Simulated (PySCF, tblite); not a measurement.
Isomers of C6H9O2 (doublet state), one GFN2-xTB conformer each. Single-point energies are computed at B3LYP/pcH-1 (PySCF, gas phase, no added dispersion term), electronic only. GFN2-xTB treats the open shell by occupation alone, and not every SCF solution was tested for stability.

```tsv
SMILES	GFN2-xTB relative energy (kcal/mol)
[H]/[C]=C\CCCC(=O)O	45.7
C[C@@H]1C[CH]C(=O)OC1	0.0
[CH2]OCCC1=C[C@H]1O	84.1
C=C[CH]CCOC=O	26.2
```

Conformers: `[H]/[C:1]=[CH:2]\[CH2:3][CH2:4][CH2:5][C:6](=[O:7])[OH:8]` (doublet state) with C1–C2–C3–C4 118°, C2–C3–C4–C5 -65°, C3–C4–C5–C6 -72°, C4–C5–C6–O7 -15°, C5–C6–O8–H 179°; `[CH3:1][C@@H:2]1[CH2:3][CH:4][C:5](=[O:6])[O:7][CH2:8]1` (doublet state) with C1–C2–C3–C4 -166°, C2–C3–C4–C5 11°, C3–C4–C5–O6 -170°, C4–C5–O7–C8 9°; `[CH2:1][O:2][CH2:3][CH2:4][C:5]1=[CH:6][C@H:7]1[OH:8]` (doublet state) with H–C1–O2–C3 29° and 171°, C1–O2–C3–C4 85°, O2–C3–C4–C5 -65°, C3–C4–C5–C6 -67°, C6–C7–O8–H 53°; `[CH2:1]=[CH:2][CH:3][CH2:4][CH2:5][O:6][CH:7]=[O:8]` (doublet state) with C1–C2–C3–C4 180°, C2–C3–C4–C5 -114°, C3–C4–C5–O6 -174°, C4–C5–O6–C7 -83°, C5–O6–C7–O8 -1°.

Problem. What does B3LYP/pcH-1 give for the same structures?

Solution. 
```json
{"SMILES": "C[C@@H]1C[CH]C(=O)OC1", "B3LYP/pcH-1 E (Eh)": "-384.49469", "B3LYP/pcH-1 (kcal/mol)": "0.0", "GFN2-xTB (kcal/mol)": "0.0", "point group": "C1"}
{"SMILES": "C=C[CH]CCOC=O", "B3LYP/pcH-1 E (Eh)": "-384.47856", "B3LYP/pcH-1 (kcal/mol)": "10.1", "GFN2-xTB (kcal/mol)": "26.2", "point group": "C1"}
{"SMILES": "[H]/[C]=C\\CCCC(=O)O", "B3LYP/pcH-1 E (Eh)": "-384.45383", "B3LYP/pcH-1 (kcal/mol)": "25.6", "GFN2-xTB (kcal/mol)": "45.7", "point group": "C1"}
{"SMILES": "[CH2]OCCC1=C[C@H]1O", "B3LYP/pcH-1 E (Eh)": "-384.35887", "B3LYP/pcH-1 (kcal/mol)": "85.2", "GFN2-xTB (kcal/mol)": "84.1", "point group": "C1"}
```

Both levels put the same isomer lowest; measured from each level's own lowest isomer, the values differ by up to 20.1 kcal/mol ([H]/[C]=C\CCCC(=O)O: 45.7 against 25.6). As drawn, the highest has a three-membered ring and an O–H bond, which the lowest lacks.

Problem. What happens when harmonic zero-point energies from GFN2-xTB frequencies are added?

Solution. 
```json
{"SMILES": "C[C@@H]1C[CH]C(=O)OC1", "ZPE (kcal/mol)": "86.7", "electronic (kcal/mol)": "0.0", "with ZPE (kcal/mol)": "0.0"}
{"SMILES": "C=C[CH]CCOC=O", "ZPE (kcal/mol)": "84.4", "electronic (kcal/mol)": "10.1", "with ZPE (kcal/mol)": "7.9"}
{"SMILES": "[H]/[C]=C\\CCCC(=O)O", "ZPE (kcal/mol)": "84.5", "electronic (kcal/mol)": "25.6", "with ZPE (kcal/mol)": "23.5"}
{"SMILES": "[CH2]OCCC1=C[C@H]1O", "ZPE (kcal/mol)": "83.5", "electronic (kcal/mol)": "85.2", "with ZPE (kcal/mol)": "82.1"}
```

The zero-point energies span 3.2 kcal/mol. The order is unchanged.

Wall times with 17 atoms in the input: PySCF (4 runs), 77 to 86 s each. They ran on one thread of Arm Neoverse V1 or Arm Neoverse V2. The hosts were shared with other jobs, which can slow a run.
